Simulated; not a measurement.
Basis sets compared for [Co(CNH)6]2+ (C6H6CoN6²⁺). Total charge 2; doublet. Geometry r2SCAN-D4/def2-SVP. The program on 2 threads of AMD EPYC 7R13 on a shared host and a share (18 GiB) of an NVIDIA H100 80GB HBM3; times are rough, and most runs start from earlier orbitals.

Cartesian coordinates in Å:
```
Co 0.0001 -0.0015 -0.0007
C 1.4231 0.0143 -1.2347
N 2.3003 0.0231 -1.9964
H 3.0661 0.0308 -2.6614
C -1.4222 -0.0189 1.2341
N -2.2990 -0.0303 1.9962
H -3.0646 -0.0403 2.6614
C -0.1969 1.8607 -0.2032
N -0.3185 3.0093 -0.3284
H -0.4246 4.0120 -0.4379
C 0.1982 -1.8637 0.2022
N 0.3209 -3.0122 0.3274
H 0.4277 -4.0149 0.4366
C 1.4153 0.3280 1.6375
N 2.1643 0.5060 2.5098
H 2.8181 0.6607 3.2705
C -1.4152 -0.3273 -1.6371
N -2.1682 -0.4945 -2.5081
H -2.8249 -0.6413 -3.2678
```

Single mean-field runs in def2-TZVP are fitted with def2-universal-jkfit.

| level | functions | energy (Eh) | HOMO (eV) | LUMO (eV) | wall time |
| --- | --- | --- | --- | --- | --- |
| PBE-D4/def2-SVP | 229 | -1941.4110 | -11.57 | -10.08 | 2.3 s |
| PBE0-D4/def2-SVP | 229 | -1941.3690 | -13.58 | -8.54 | 2.7 s |

Q: Estimate the rows for PBE-D4/def2-TZVP (with forces), PBE0-D4/def2-TZVP (with forces).

A: 
```json
{"level": "PBE-D4/def2-TZVP (with forces)", "functions": "453", "energy (Eh)": "-1942.2275", "HOMO (eV)": "-11.78", "LUMO (eV)": "-10.31", "wall time": "3.1 s"}
{"level": "PBE0-D4/def2-TZVP (with forces)", "functions": "453", "energy (Eh)": "-1942.1801", "HOMO (eV)": "-13.78", "LUMO (eV)": "-8.74", "wall time": "3.8 s"}
```
